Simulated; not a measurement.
Initial-state core-level shifts of the dubnium ion Db+ when its valence configuration changes from [Rn] 5f14 6d2 7s2. All-electron calculation, scalar-relativistic Kohn-Sham, r2SCAN, spin-unpolarised, spherical densities, finite nucleus; meta-GGA in the generalised Kohn-Sham scheme; Fermi nuclear charge, rms radius 5.96 fm (estimated from 0.836 A^(1/3) + 0.57 fm). Program: a radial shooting solver on a logarithmic mesh with Libxc functionals. Shifts are changes of the shell-averaged eigenvalues in eV (positive: less bound); the change of the density at the nucleus, which sets a Mossbauer isomer shift, is in e/bohr^3, on a base of 2.136e+07.

\begin{tabular}{lrrrrr}
valence & 2s & 3d & 4s & 4f & density at nucleus \\ \hline
5f14 6d1 7s2 7p1 & -3.713 & -3.695 & -3.682 & -3.680 & +120 \\
5f14 6d4 & +3.002 & +2.981 & +2.962 & +2.960 & -1477 \\
5f13 6d4 7p1 & -7.502 & -7.996 & -7.927 & -7.946 & -1139 \\
5f13 6d3.5 7s0.5 7p1 & -8.388 & -8.875 & -8.798 & -8.817 & -730 \\
5f13 6d2 7s2 7p1 & -11.205 & -11.666 & -11.562 & -11.578 & +590 \\
5f13 6d3 7s2 & -7.352 & -7.830 & -7.742 & -7.760 & +457 \\
5f14 6d2.5 7s1.5 & +0.804 & +0.797 & +0.792 & +0.791 & -392 \\
5f13.5 6d2.5 7s2 & -3.657 & -3.890 & -3.850 & -3.859 & +228 \\
5f14 6d3 7s1 & +1.575 & +1.563 & +1.552 & +1.551 & -768 \\
\end{tabular}

Time and hardware: 10 timed runs behind this took 0.17 to 0.21 s of wall time each (median 0.19 s), on one thread (processor not recorded).
